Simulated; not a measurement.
Values are calculated unless marked as measured or tabulated.
Species: Ca XII. Configuration: [He] 2s2 2p5. Code: a radial shooting solver on a logarithmic mesh with Libxc functionals. Model: scalar-relativistic Kohn-Sham, PBE, spin-unpolarised, spherical densities, point nucleus.

Normalised radial functions P(r) = r R(r), r in bohr:

| r | 1s | 2s | 2p |
|---|---|---|---|
| 0.002753 | 0.4714 | 0.1416 | 0.0022 |
| 0.003701 | 0.6199 | 0.1861 | 0.0038 |
| 0.004976 | 0.8098 | 0.2429 | 0.0066 |
| 0.00669 | 1.0487 | 0.3142 | 0.0117 |
| 0.008923 | 1.3336 | 0.3988 | 0.0201 |
| 0.012 | 1.6808 | 0.5009 | 0.0349 |
| 0.01613 | 2.0744 | 0.6141 | 0.0601 |
| 0.02169 | 2.4890 | 0.7279 | 0.1022 |
| 0.02892 | 2.8663 | 0.8194 | 0.1686 |
| 0.03889 | 3.1537 | 0.8603 | 0.2757 |
| 0.05228 | 3.2456 | 0.7999 | 0.4369 |
| 0.07029 | 3.0553 | 0.5835 | 0.6647 |
| 0.09375 | 2.5716 | 0.1854 | 0.9499 |
| 0.126 | 1.8451 | -0.4037 | 1.2804 |
| 0.1695 | 1.0756 | -1.0691 | 1.5790 |
| 0.2278 | 0.4761 | -1.6018 | 1.7354 |
| 0.3039 | 0.1517 | -1.7712 | 1.6490 |
| 0.4086 | 0.0290 | -1.4959 | 1.2948 |
| 0.5493 | 0.0029 | -0.9298 | 0.7922 |
| 0.7385 | 0.0001 | -0.3974 | 0.3493 |
| 0.985 | 0.0000 | -0.1092 | 0.1032 |

1s: eigenvalue -4281.0 eV, 0 radial nodes, <r> = 0.0767 bohr, 90 % of the charge inside 0.137 bohr. 2s: eigenvalue -702.37 eV, 1 radial node at r = 0.104 bohr, <r> = 0.352 bohr, 90 % of the charge inside 0.545 bohr. 2p: eigenvalue -628.87 eV, 0 radial nodes, <r> = 0.313 bohr, 90 % of the charge inside 0.511 bohr.

Timing: the run behind this took 0.04 s of wall time on one thread (processor not recorded).
